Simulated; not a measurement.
A set of 12 reactions (ligand exchange), with CCSD(T)/CBS values in kJ/mol:

| reaction | ΔE |
| --- | --- |
| `[SiH3][N]([SiH3])[AlH][Cl]` + `C[Si](O)(O)Br` → `C[Si](O)(Br)O[SiH3]` + `[SiH3][NH][AlH][Cl]` | -49.4 |
| `B[CH2][GeH2][NH2]` + `FCS` → `[NH2][GeH2][S]CF` + `BC` | -48.3 |
| `[SiH3][N]([SiH3])[AlH][Cl]` + `[OH][Mg][N]([SiH3])[SiH3]` → `[SiH3][O][Mg][N]([SiH3])[SiH3]` + `[SiH3][NH][AlH][Cl]` | -68.2 |
| `[SiH3][N]([SiH3])[AlH][Cl]` + `[OH][Ge][F]` → `[F][Ge][O][SiH3]` + `[SiH3][NH][AlH][Cl]` | -40.0 |
| `C[Si@H](O)[Si@H](O)F` + `C[SeH]` → `C[Se][SiH](O)F` + `C[SiH2]O` | -85.9 |
| `BCB` + `CN[SiH2]F` → `BN(C)[SiH2]F` + `BC` | -119.7 |
| `C[Si](F)(F)I` + HCl → `F[Si](F)(Cl)I` + CH₄ | -81.4 |
| `[CH3][SnH]([F])[Br]` + H₂S → `[CH3][SnH]([F])[SH]` + HBr | 45.1 |
| `C=C[SiH](Cl)Cl` + NH₃ → `C=C[SiH](N)Cl` + HCl | 35.6 |
| `CCBO` + `[SiH3]S` → `CCBS[SiH3]` + H₂O | 44.8 |
| `[CH3][GeH2][CH2][AlH2]` + `C=N` → `C=[N][GeH2][CH3]` + `[CH3][AlH2]` | -4.4 |
| `BCB(C)Cl` + `O[SiH]([SiH3])Cl` → `BO[SiH]([SiH3])Cl` + `CB(C)Cl` | -117.3 |

Program: an electronic-structure code. Geometries: PBE0-D4/def2-TZVP. ΔE: electronic, gas phase. CCSD(T)/CBS adds triple-zeta CCSD(T) − MP2 to the extrapolated MP2 energy (def2 sets, frozen cores). This one scheme is used for every species. Functionals use def2-TZVPP. B3LYP here is the variant with VWN-RPA as its local correlation; programs differ in this. Elements past krypton have def2 core potentials. For Br, Ge, I, Mg, Se, Sn outer-core shells are correlated without core-valence functions, which leaves a few kJ/mol of doubt a bond. Scalar relativity is left out up to krypton. One conformer a species, not always the lowest.

(1) Give the mean, mean absolute and largest difference (level minus CCSD(T)/CBS, kJ/mol) for: r2SCAN-D4, B3LYP-D4, ωB97X-V, r2SCAN, PBE0, B3LYP, HF/def2-TZVPP, MP2/def2-TZVPP, SCS-MP2/def2-TZVPP, CCSD/def2-TZVPP, CCSD(T)/def2-TZVPP, MP2/def2-QZVPP, HF/CBS(def2), MP2/CBS(def2). (Best estimate.)

The largest T1 diagnostic in the set is 0.015, for `[OH][Ge][F]` (customary mark 0.02).

CCSD(T)/CBS is a level of theory with its own doubt, and the functionals carry their triple-zeta basis error, so these figures describe this set and don't rank the functionals.

Answers

(1) Computed: 
```tsv
level	mean	mean absolute	largest
r2SCAN-D4	0.4	2.4	-6.1
B3LYP-D4	-1.5	4.4	-10.5
ωB97X-V	0.8	3.0	8.9
r2SCAN	0.3	2.5	6.1
PBE0	2.4	3.2	9.4
B3LYP	-2.4	7.2	17.2
HF/def2-TZVPP	-6.6	13.1	-24.3
MP2/def2-TZVPP	-1.1	2.3	-7.0
SCS-MP2/def2-TZVPP	-2.1	3.0	-7.5
CCSD/def2-TZVPP	-0.3	3.1	8.6
CCSD(T)/def2-TZVPP	0.2	2.2	4.7
MP2/def2-QZVPP	-1.3	2.6	-9.1
HF/CBS(def2)	-7.0	13.7	-25.1
MP2/CBS(def2)	-1.3	3.1	-10.5
```

Wall times of runs on species here (2 to 15 atoms): PBE0-D4/def2-TZVPP single point (42 runs), 0.2 to 14 s each on 2 to 4 threads, plus one NVIDIA H100 GPU for 3 of the runs; wB97X-V/def2-TZVPP single point (42 runs), 0.45 to 20 s each on 2 to 4 threads, plus one NVIDIA H100 GPU for 3 of the runs; MP2/def2-QZVPP single point (31 runs), 3.6 to 40 s each on 2 to 4 threads, plus one NVIDIA H100 GPU for 6 of the runs; PBE0-D4/def2-TZVP vibrational analysis (33 runs), 0.8 s to 4 min each on 2 to 4 threads, plus one NVIDIA H100 GPU for 4 of the runs. They ran on various AMD EPYC, Arm Neoverse and Intel Xeon processors (where recorded). Some hosts and some GPUs were shared, so the times are rough. The program was a development build.
